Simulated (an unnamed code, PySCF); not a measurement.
CHCl2 (SMILES Cl[CH]Cl), doublet, at a GFN2-xTB geometry. Base run: CASSCF(5,4)/cc-pVDZ (PySCF).

PySCF was given this input:
```python
from pyscf import gto, scf, mcscf
import numpy

mol = gto.M(
    atom='''
C     0.14277263   -0.00896264    0.68359394
Cl   -0.04722300    1.45620990   -0.14607964
Cl   -0.05344861   -1.45182812   -0.18290682
H     0.85478161   -0.02071447    1.49120632
''',
    basis='cc-pvdz',
    spin=1,
    verbose=3,
)

mf = scf.ROHF(mol)
mf.kernel()
mc = mcscf.CASSCF(mf, 4, 5)
mc.fix_spin_(ss=0.75)
mc.kernel()
occ = numpy.linalg.eigvalsh(mc.fcisolver.make_rdm1(mc.ci, mc.ncas, mc.nelecas))[::-1]
ss = mc.fcisolver.spin_square(mc.ci, mc.ncas, mc.nelecas)[0]
print('natural occupations', occ.round(4), ' <S^2>', round(ss, 4))
```

Programs used: unnamed code, PySCF; a row that names a program was run with it.

Each row names what was changed in the base input (with any setting that the change needs).

```json
[
 {"change": "base", "ΔE vs base (mEh)": "0.000", "natural occupations": "2.00 1.97 1.00 0.03", "<S^2> of the state": "0.75", "outcome": "converged"},
 {"change": "code = unnamed", "ΔE vs base (mEh)": "0.003", "natural occupations": "-", "<S^2> of the state": "-", "outcome": "converged"},
 {"change": "solver = newton", "ΔE vs base (mEh)": "…", "natural occupations": "…", "<S^2> of the state": "0.75", "outcome": "converged"},
 {"change": "orbitals = fixed (CASCI)", "ΔE vs base (mEh)": "…", "natural occupations": "2.00 2.00 1.00 0.00", "<S^2> of the state": "0.75", "outcome": "converged"},
 {"change": "correction = SC-NEVPT2", "ΔE vs base (mEh)": "-381.2", "natural occupations": "2.00 1.97 1.00 0.03", "<S^2> of the state": "0.75", "outcome": "converged"},
 {"change": "active space = 7 electrons, 9 orbitals", "ΔE vs base (mEh)": "-", "natural occupations": "-", "<S^2> of the state": "-", "outcome": "not converged"},
 {"change": "conv_tol = 1e-5", "ΔE vs base (mEh)": "0.000", "natural occupations": "2.00 1.97 1.00 0.03", "<S^2> of the state": "0.75", "outcome": "converged"},
 {"change": "code = unnamed; correction = SC-NEVPT2, all electrons", "ΔE vs base (mEh)": "-381.3", "natural occupations": "-", "<S^2> of the state": "-", "outcome": "converged"},
 {"change": "fix_spin_ = off", "ΔE vs base (mEh)": "0.000", "natural occupations": "2.00 1.97 1.00 0.03", "<S^2> of the state": "0.75", "outcome": "converged"},
 {"change": "state_average = 2 states", "ΔE vs base (mEh)": "…", "natural occupations": "-", "<S^2> of the state": "-", "outcome": "converged"},
 {"change": "orbitals = fixed (CASCI); correction = SC-NEVPT2", "ΔE vs base (mEh)": "-383.2", "natural occupations": "2.00 2.00 1.00 0.00", "<S^2> of the state": "0.75", "outcome": "converged"}
]
```

Fill in the missing entries.


- solver = newton, ΔE vs base (mEh): 7.777
- solver = newton, natural occupations: 2.00 1.99 1.00 0.02
- orbitals = fixed (CASCI), ΔE vs base (mEh): 20.546
- state_average = 2 states, ΔE vs base (mEh): 9.311

Active orbitals are taken around the Fermi level unless the row says otherwise; CASSCF can end in different local minima, and two programs can end on different orbitals. State-averaged rows give the lowest state.

Open shells are given as the SCF converged; they aren't shown to be the lowest states, and a large step between rows can be another state.
